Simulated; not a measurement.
All-electron atom: the neptunium ion Np92+ in 1s1.

All-electron calculation, scalar-relativistic Kohn-Sham, PBE, spin-unpolarised, spherical densities, point nucleus; without spin polarisation the odd electron is poorly described. Program: a radial shooting solver on a logarithmic mesh with Libxc functionals.

Energy parts (eV):
total: -135534.61
kinetic: 184535.08
electron-nucleus: -320226.42
Hartree: 984.09
exchange-correlation: -827.35

Orbitals (lengths in bohr, moments of r in powers of bohr; r(max) is where P^2 peaks; r(90%) holds 90 % of the orbital's charge):
orbital,occ.,eigenvalue (eV),<r>,<r^4>,r(max),r(90%)
1s,1,-134761.3,0.01329,1.761e-07,0.007900,0.0246

The highest occupied level is 1s at -134761 eV. Summed over all electrons, <r^2> = 0.0002483 bohr^2, which gives a Langevin (diamagnetic) susceptibility term of -0.000197 x 10^-6 cm^3/mol.

Time and hardware: the run behind this needed 0.02 s (wall time) on one thread (processor not recorded).
